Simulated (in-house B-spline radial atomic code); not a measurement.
At²⁺. Computed with a B-spline radial atomic code. Model: non-relativistic spherical atom: semilocal Troullier-Martins pseudo-atom, one channel per l, against all electrons, high spin, G0W0 and RPA with empty states to l = 8, local potential for every l without a channel, a model core (radius 0 = none) keeps its share of the functional.

The core holds an angular momentum without a channel of its own, so the local potential lets valence electrons into it.

Without relativity these are model numbers for so heavy an element.

What the tables leave out is listed at the end.

The pseudopotential gives back the lowest level of each angular momentum of its own functional in the configuration it was made in; a second state of the same l is only approximately right. Exact exchange, RPA and GW see the smooth pseudo-orbitals and miss the exchange with the core, for which the functional's share stands in. The column with an uncorrelated core keeps all orbitals and exact exchange, and so separates missing core correlation from pseudisation. Only the three outermost levels and the lowest empty one were computed. RPA here is direct RPA, with no exchange kernel, and its energies carry an (l + 1/2)⁻⁴ tail. A hybrid on a potential with a model core restores only its own semilocal share of the core's exchange.

Command:
```bash
python run_psgw.py task.json out
```
Settings (lengths in bohr, energies in hartree):
```
Z                      85
electrons              83
configuration          [Xe] 4f14 5d10 6s2 6p3
generated_in           [Xe] 4f14 5d10 6s2 6p5
functional             lda,vwn
core_shells            12
radius_factor          1.15
core_correction        True
```

Time taken, with all properties: 21 s on 1 thread of Intel(R) Xeon(R) 6975P-C (Granite Rapids), on a shared host.

Given: made with LDA VWN5; model core radius 0.819 bohr; local radius 1.323 bohr; mean-field start LDA VWN5.

Valence shells of the generating configuration: 5d, 6s, 6p.

Channel: s 2.226, p 2.561, d 1.105 (radii in bohr).

Computed: largest level miss in the spin-unpolarised generating configuration 0 eV; valence RPA correlation energy all-electron orbitals -0.8173 hartree; valence RPA correlation energy pseudo -1.189 hartree; pseudo-atom RPA polarisability 15.728 bohr³.

```json
{"level": "6p up", "occupied": "1", "mean-field all-electron (eV)": "-23.835", "mean-field pseudo minus all (eV)": "0.008", "G0W0 all-electron (eV)": "-28.4", "G0W0 uncorrelated core minus all (eV)": "0.064", "G0W0 pseudo minus all (eV)": "-0.688", "exchange self-energy all-electron (eV)": "-18.971", "exchange self-energy pseudo (eV)": "-17.793"}
{"level": "6s down", "occupied": "1", "mean-field all-electron (eV)": "-31.204", "mean-field pseudo minus all (eV)": "0.037", "G0W0 all-electron (eV)": "-35.331", "G0W0 uncorrelated core minus all (eV)": "0.139", "G0W0 pseudo minus all (eV)": "-0.813", "exchange self-energy all-electron (eV)": "-17.531", "exchange self-energy pseudo (eV)": "-15.02"}
{"level": "6p down (empty)", "occupied": "0", "mean-field all-electron (eV)": "-21.928", "mean-field pseudo minus all (eV)": "0.021", "G0W0 all-electron (eV)": "-18.146", "G0W0 uncorrelated core minus all (eV)": "0.088", "G0W0 pseudo minus all (eV)": "-0.691", "exchange self-energy all-electron (eV)": "-6.4323", "exchange self-energy pseudo (eV)": "-5.2199"}
```

(1) What is the all-electron RPA polarisability, core included?

Given: mean-field start PBE0.

Computed: valence RPA correlation energy pseudo -1.139 hartree; all-electron RPA polarisability, core included 14.396 bohr³; pseudo-atom RPA polarisability 13.964 bohr³.

```csv
level,occupied,mean-field all-electron (eV),mean-field pseudo minus all (eV),G0W0 all-electron (eV),G0W0 uncorrelated core minus all (eV),G0W0 pseudo minus all (eV),exchange self-energy all-electron (eV),exchange self-energy pseudo (eV)
6p up,1,-25.059,-0.244,-28.532,0.064,-0.596,-18.846,-18.085
6s down,1,-31.614,-0.055,-35.268,0.142,-0.599,-17.277,-15.035
6p down (empty),0,-20.328,-0.202,-17.987,0.087,-0.476,-6.1141,-5.2117
```

(2) What is the valence RPA correlation energy all-electron orbitals?

Answers

(1) 15.723 bohr³.

(2) -0.77357 hartree.

Among the listed levels the largest G0W0 shift of the pseudo-atom is -0.81 eV, for 6s down on the LDA VWN5 start, while leaving the core uncorrelated moves that level by +0.14 eV. So pseudisation and the lost core exchange, not the missing core correlation, make the error. Not in the tables (levels of low weight, unsolved or above zero; the highest and the empty levels are kept at any weight): on LDA the G0W0 levels 6s up (pseudo minus all -0.27 eV, weights 0.26 and 0.32); on PBE0 the G0W0 levels 6s up (pseudo minus all -0.24 eV, weights 0.29 and 0.34); no Hartree-Fock pseudo-atom is run with a model core.
